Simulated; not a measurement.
Reaction R1 + R2 → P1, each structure at its B3LYP-D3(BJ)/def2-TZVP stationary point, reached from a drawn start (curvature not checked).
P1, CH6O (SMILES C.O) (charge 0, multiplicity 1, Z-matrix in Å and degrees):
```
C
H 1 1.0887
H 1 1.0892 2 109.33
H 1 1.0896 2 109.22 3 -120.35
H 1 1.0901 2 109.00 4 -119.66
H 3 2.4818 1 93.32 2 173.48
O 6 0.9627 3 117.31 1 136.61
H 7 0.9627 6 104.77 3 -44.23
```
R1: CH4 (SMILES C), charge 0, multiplicity 1.
R2: H2O (SMILES O), charge 0, multiplicity 1.

P less R. No zero-point or thermal terms. One arrangement of each flexible species, with no search for the lowest. No counterpoise correction.

Cores are frozen in the correlated methods.

Programs: an electronic-structure code (Gaussian basis) for Hartree–Fock, density functionals and correlated methods. All values are computed, each at the level named.

Total energies in hartree:

| structure | PBE/def2-TZVPPD | r2SCAN/def2-TZVPPD | CCSD(T)/aug-cc-pVQZ |
|---|---|---|---|
| P1 | -116.848598 | -116.927694 | -116.816560 |
| R1 | -40.464311 | -40.500906 | -40.451726 |
| R2 | -76.383563 | -76.425530 | -76.363535 |

### Question
Work out the reaction energy at each level in kJ/mol (1 hartree = 2625.49964 kJ/mol), and say how far PBE/def2-TZVPPD lies from CCSD(T)/aug-cc-pVQZ.

### Answer
- PBE/def2-TZVPPD: (-116.848598) − (-40.464311) − (-76.383563) = -0.000724 hartree = -1.9 kJ/mol
- r2SCAN/def2-TZVPPD: (-116.927694) − (-40.500906) − (-76.425530) = -0.001258 hartree = -3.3 kJ/mol
- CCSD(T)/aug-cc-pVQZ: (-116.816560) − (-40.451726) − (-76.363535) = -0.001299 hartree = -3.4 kJ/mol
PBE/def2-TZVPPD less CCSD(T)/aug-cc-pVQZ: 1.5 kJ/mol. CCSD(T)/aug-cc-pVQZ is the level counted from, the highest shown, and no exact or measured value.

The program is a first-principles code.
